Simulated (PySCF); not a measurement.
Isomers of C2H4N2. All species are isolated molecules in the gas phase. One relaxed conformer stands for each flexible species; it need not be the lowest. Strings in code marks are SMILES. All members: neutral, multiplicity 1. Level: r2SCAN-D4/def2-TZVP (PySCF). Delta-SCF ions had no search for a lower state.  The removal energy is E(N − 1 electrons) − E(N electrons) at the parent's geometry; ε(HOMO) is measured against the vacuum level.

```json
[
 {"species": "`N=C=CN` (C–C–N–H torsion 6°)", "−ε(HOMO) (eV)": "4.81", "vertical ionisation energy (Delta-SCF) (eV)": "7.98"},
 {"species": "`NC#CN`", "−ε(HOMO) (eV)": "4.95", "vertical ionisation energy (Delta-SCF) (eV)": "8.17"},
 {"species": "`CNC#N`", "−ε(HOMO) (eV)": "6.44", "vertical ionisation energy (Delta-SCF) (eV)": "9.76"},
 {"species": "`CN=C=N`", "−ε(HOMO) (eV)": "6.61", "vertical ionisation energy (Delta-SCF) (eV)": "withheld"},
 {"species": "`[H]/N=C/N=C` (C–N–C–N torsion 52°)", "−ε(HOMO) (eV)": "6.66", "vertical ionisation energy (Delta-SCF) (eV)": "9.86"},
 {"species": "`[H]/N=C/C=N/[H]` (N–C–C–N torsion 180°)", "−ε(HOMO) (eV)": "6.78", "vertical ionisation energy (Delta-SCF) (eV)": "9.98"}
]
```

Task: Fit vertical ionisation energy (Delta-SCF) = a + b·x to the 5 complete rows by least squares, with x = −ε(HOMO) in eV. Give a, b and the rms residual, and predict the withheld value.

Result: Means of the 5 rows: x̄ = 5.928, ȳ = 9.15 eV. Σ(x − x̄)² = 3.7303 and Σ(x − x̄)(y − ȳ) = 3.8057, so b = 1.020 and a = ȳ − b·x̄ = 3.103 eV. The rms residual is 0.048 eV. At x = 6.61 the line gives 9.85 eV. The run for `CN=C=N` gave 9.85 eV, so the line is off by 0.00 eV, within twice the rms residual.

Codes: PySCF.
